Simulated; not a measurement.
Results of a calculation; reference values are marked as such.
Kinetic energies: the exact non-interacting value of the Kohn-Sham orbitals and orbital-free approximations, as 100 (|E| - |E exact|)/|E exact|, negative where the magnitude is too small. Species: Rb [Kr] 5s1; Ag+ [Kr] 4d10; Be+ [He] 2s1; Sb33+ [Ar]; Ar3+ [Ne] 3s2 3p3. Level of theory: non-relativistic Kohn-Sham, exchange-only PBE, spin-polarised, spherical densities, point nucleus (a radial shooting solver on a logarithmic mesh with Libxc functionals). Every spin shell is full or empty, so the densities are truly spherical. Functionals are evaluated on that one density, not self-consistently.

functional            Rb      Ag+      Be+    Sb33+     Ar3+
exact (hartree)  2937.93  5196.86  14.2456  5496.83  523.695
Thomas-Fermi       -5.81    -5.39   -10.09    -6.72    -7.10
von Weizsacker    -54.08   -57.59    -4.15   -51.47   -40.97
TF + vW           +40.11   +37.02   +85.77   +41.81   +51.93
TF + vW/9          -0.71    -0.68    +0.56    -1.33    -0.54
LC94               +0.05    +0.07    +0.37    -0.59    +0.16
Thakkar            -0.48    -0.55    +0.61    -1.05    -0.09
LKT               +21.55   +19.65   +56.69   +22.53   +29.55
PG1               +17.02   +15.46   +49.25   +17.80   +23.87

Time and hardware: 5 timed runs behind this needed 0.06 to 0.18 s of wall time each (median 0.09 s), on one thread (processor not recorded).
